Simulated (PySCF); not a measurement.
Job file and geometry (Å, from GFN2-xTB) of an NMR shielding run on `[NH3+][Ga-]([Cl])([Cl])[Cl]`, Cl$_{3}$GaH$_{3}$N, PySCF, GIAO PBE0/pcSseg-1 NMR shielding, non-relativistic, gas phase; density fitting, a coarse starting grid and PySCF grid level 2 are the driver's defaults:

```
$ OMP_NUM_THREADS=1 python probes_run.py task.json out

{"job": {"kind": "nmr", "xc": "PBE0", "basis": "pcSseg-1"}, "charge": 0, "multiplicity": 1}
N     -1.094656    -0.192500     0.035215
Ga     1.151310     0.203109    -0.043629
Cl     1.628539    -1.173457    -1.557452
Cl     1.054000     2.240298    -0.548542
Cl     1.593971    -0.308617     1.946603
H     -1.272786    -1.166589     0.272162
H     -1.530939     0.400071     0.738979
H     -1.520383     0.007098    -0.867902
```

Question: What does the program print?

Answer: 
```
coarse grid: 38904 points
cycle   1  E = -3361.0590861017  dE = -1.925e-01  |g| = 1.091e+00  |ddm| = 2.759e+00
cycle   2  E = -3360.9606630564  dE =  9.842e-02  |g| = 1.377e+00  |ddm| = 1.530e+00
cycle   3  E = -3361.1857237018  dE = -2.251e-01  |g| = 8.793e-02  |ddm| = 9.748e-01
cycle   4  E = -3361.1871439028  dE = -1.420e-03  |g| = 3.238e-02  |ddm| = 1.173e-01
cycle   5  E = -3361.1874067531  dE = -2.629e-04  |g| = 6.738e-03  |ddm| = 3.609e-02
cycle   6  E = -3361.1874157059  dE = -8.953e-06  |g| = 2.418e-03  |ddm| = 6.431e-03
final grid: 75640 points
cycle   7  E = -3361.1874103761  dE =  8.010e-07  |g| = 3.125e-03  |ddm| = 3.598e-03
cycle   8  E = -3361.1874086303  dE =  1.746e-06  |g| = 4.294e-03  |ddm| = 4.741e-03
cycle   9  E = -3361.1874123689  dE = -3.739e-06  |g| = 1.586e-04  |ddm| = 2.693e-03
cycle  10  E = -3361.1874123736  dE = -4.663e-09  |g| = 1.292e-05  |ddm| = 1.454e-04
cycle  11  E = -3361.1874123736  dE = -1.364e-11  |g| = 4.378e-06  |ddm| = 1.569e-05
converged SCF energy = -3361.1874123736

GIAO shielding tensors (ppm)
atom      isotropic    diamagn.    paramagn.     s11        s22        s33       span
  0 N      220.521     316.871     -96.349    217.109    217.191    227.265     10.156
  1 Ga    1429.348    2638.655   -1209.308   1153.039   1566.842   1568.162    415.123
  2 Cl     938.821    1148.784    -209.963    872.883    900.780   1042.800    169.917
  3 Cl     938.515    1148.794    -210.279    872.534    900.481   1042.530    169.997
  4 Cl     938.650    1148.790    -210.140    872.438    900.614   1042.898    170.460
  5 H       29.565      30.092      -0.526     23.597     26.096     39.002     15.404
  6 H       29.566      30.098      -0.532     23.611     26.116     38.971     15.360
  7 H       29.567      30.090      -0.523     23.604     26.098     38.999     15.394
```

Relativistic effects, spin–orbit coupling among them, are left out; they matter for Ga and for the light atoms bonded to it.

Size and cost of the density-fitted run: 145 basis functions, 26 s wall time on 1 thread of an Arm Neoverse N1, shared host; peak memory 0.68 GiB.
